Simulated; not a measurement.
The numbers below are computed, except where a source is named.
Orbital eigenvalues (eV) of the berkelium ion Bk+, [Rn] 5f9 7s1, at several levels of relativity; Dirac values are averaged over j with weights 2j + 1. Spin-unpolarised spherical Kohn-Sham, BLYP, point nucleus unless stated (finite: rms radius 5.8153 fm), a radial shooting solver on a logarithmic mesh with Libxc functionals. A level marked "c x" has the speed of light scaled by that factor and shares open shells by 2j + 1; other Dirac levels either fill j = l - 1/2 first or share by 2j + 1.

| shell | non-rel. | scalar-rel. | Dirac, low j first | Dirac, 2j+1 shares, finite nucleus | change of magnitude, last against first (%) |
|---|---|---|---|---|---|
| 3d | -4184.6 | -4174.3 | -4157.1 | -4158.2 | -0.63 |
| 4s | -1307.1 | -1708.3 | -1699.7 | -1696.6 | +29.80 |
| 4p | -1166.5 | -1287.1 | -1311.6 | -1312.2 | +12.49 |
| 4d | -903.68 | -897.67 | -893.35 | -894.05 | -1.06 |
| 4f | -537.25 | -496.30 | -492.99 | -493.65 | -8.11 |
| 5s | -287.05 | -392.12 | -389.62 | -389.13 | +35.56 |
| 5p | -230.77 | -258.65 | -264.80 | -265.26 | +14.95 |
| 5d | -131.39 | -127.66 | -126.65 | -127.08 | -3.28 |
| 6s | -42.761 | -60.864 | -60.364 | -60.356 | +41.15 |
| 6p | -27.607 | -30.114 | -31.257 | -31.380 | +13.67 |
| 5f | -16.727 | -9.8955 | -9.5141 | -9.7709 | -41.59 |
| 7s | -7.7292 | -9.3099 | -9.2991 | -9.3002 | +20.33 |

Run times: 4 timed runs behind this took 0.15 to 0.23 s of wall time each, on one thread (processor not recorded).
